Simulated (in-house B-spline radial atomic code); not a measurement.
Configurations of Ac5+, with energies counted from [Xe] 4f14 5d10 6s2 6p4. Computed with a radial B-spline atomic code at the basis-set limit: Dirac-Hartree-Fock, average of configuration, Fermi nucleus of rms radius 5.66974 fm. Energies include first-order Breit, QED and recoil terms.

Occupations are held fixed; configurations that lie above the ionisation limit could autoionise.

```json
{"configuration": "[Xe] 4f14 5d10 6s2 6p3 10g1", "E - E(ref) (eV)": "64.64", "highest orbital": "10g7/2", "its <r> (bohr)": "22.69"}
{"configuration": "[Xe] 4f14 5d10 6s1 6p4 7d1", "E - E(ref) (eV)": "68.218", "highest orbital": "7d5/2", "its <r> (bohr)": "4.534"}
{"configuration": "[Xe] 4f14 5d10 6s1 6p4 7f1", "E - E(ref) (eV)": "76.596", "highest orbital": "7f7/2", "its <r> (bohr)": "6.324"}
{"configuration": "[Xe] 4f14 5d10 6s1 6p4 10g1", "E - E(ref) (eV)": "88.451", "highest orbital": "10g7/2", "its <r> (bohr)": "22.63"}
{"configuration": "[Xe] 4f14 5d9 6s2 6p4 9g1", "E - E(ref) (eV)": "132.16", "highest orbital": "9g7/2", "its <r> (bohr)": "17.9"}
{"configuration": "[Xe] 4f14 5d9 6s2 6p4 10g1", "E - E(ref) (eV)": "133.35", "highest orbital": "10g7/2", "its <r> (bohr)": "22.57"}
{"configuration": "[Kr] 4d9 4f14 5s2 5p6 5d10 6s2 6p4 6g1", "E - E(ref) (eV)": "704.7", "highest orbital": "6g7/2", "its <r> (bohr)": "6.945"}
{"configuration": "[Kr] 4d9 4f14 5s2 5p6 5d10 6s2 6p4 7g1", "E - E(ref) (eV)": "708.4", "highest orbital": "7g7/2", "its <r> (bohr)": "10.09"}
{"configuration": "[Kr] 4d9 4f14 5s2 5p6 5d10 6s2 6p4 10g1", "E - E(ref) (eV)": "713.67", "highest orbital": "10g7/2", "its <r> (bohr)": "22.58"}
```

(1) Order these further configurations by energy, lowest first.
A. [Xe] 4f14 5d10 6s1 6p4 8d1
B. [Xe] 4f14 5d10 5g1 6s1 6p4
C. [Kr] 4d9 4f14 5s2 5p6 5d10 6s2 6p4 7s1
D. [Xe] 4f13 5d10 6s2 6p4 7d1
E. [Xe] 4f14 5d9 6s2 6p4 9f1

(2) How far above the reference does [Xe] 4f13 5d10 6s2 6p4 9g1 lie?

(3) How far above the reference does [Xe] 4f13 5d10 6s2 6p4 6g1 lie?

(4) How far above the reference does [Xe] 4f14 5d9 5f1 6s2 6p4 lie?

## Answers

(1) B (73.455 eV), A (76.906 eV), E (129.4 eV), D (345.24 eV), C (676.97 eV).

(2) 364.63 eV; its least bound orbital is 9g7/2 with <r> = 17.91 bohr.

(3) 356.85 eV; its least bound orbital is 6g7/2 with <r> = 6.946 bohr.

(4) 86.75 eV; its least bound orbital is 5f7/2 with <r> = 1.455 bohr.

Run times: 19 timed runs behind this took 1.1 to 3 s of wall time each (median 1.6 s), on one thread (processor not recorded).
